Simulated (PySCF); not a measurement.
Computed IR spectrum (relative IR intensity) of a molecule C₄H₄F₂O₂. Geometry: B3LYP-D3(BJ)/def2-SVP. Other conformers were not sampled. Calculation: PySCF with B3LYP-D3(BJ)/def2-SVP. Frequencies are harmonic and unscaled.

ν (cm⁻¹): 416 (w), 760 (m), 827 (w), 894 (w), 1035 (m), 1105 (w), 1146 (vs), 1175 (m), 1314 (w), 1333 (m), 1811 (vs), 3065 (w), 3089 (w), 3189 (vw) (against the strongest line: vs over 80 %, s over 45 %, m over 15 %, w over 4 %, vw less)

### Question
Which structure fits?
(A) O=C1CCOC1(F)F
(B) FC1=C(F)OCCO1
(C) C=CC(F)(F)C(=O)O
(D) C=C1OC(C(F)F)O1

### Answer
D, C=C1OC(C(F)F)O1
